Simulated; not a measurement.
All-electron atom: the calcium ion Ca+ in [Ar] 3d(3/2: 1, 5/2: 0) (not the ground configuration). Method: Dirac Kohn-Sham, BLYP, spin-unpolarised, spherical densities, finite nucleus; Fermi nuclear charge, rms radius 3.4776 fm; computed with a radial shooting solver on a logarithmic mesh with Libxc functionals.

Radial electron density D(r) = 4 pi r^2 rho(r):

```
   r/bohr * D(r) (the largest magnitude, 24.2, reaches the edge; | marks zero)
 0.004207 | *
 0.005477 |   *
 0.007132 |     *
 0.009287 |        *
    0.012 |             *
  0.01562 |                    *
  0.02034 |                            *
  0.02649 |                                     *
  0.03421 |                                             *
  0.04455 |                                                   *
  0.05801 |                                                    *
  0.07494 |                                                *
  0.09758 |                                         *
   0.1271 |                                      *
   0.1654 |                                           *
   0.2137 |                                                    *
   0.2783 |                                                      *
   0.3624 |                                          *
   0.4718 |                       *
   0.6095 |             *
   0.7936 |              *
    1.033 |                 *
    1.346 |             *
    1.738 |      *
    2.263 |  *
    2.947 |*
    3.807 *
    4.957 *
    6.455 *
    8.405 *
```

D(r) has 3 maxima, at r = 0.0527, 0.255, 1.02 bohr, and minima at 0.123, 0.666 bohr, inside which lie 2.16, 10.39 electrons.

Time and hardware: the run behind this took 0.1 s on one thread (processor not recorded).
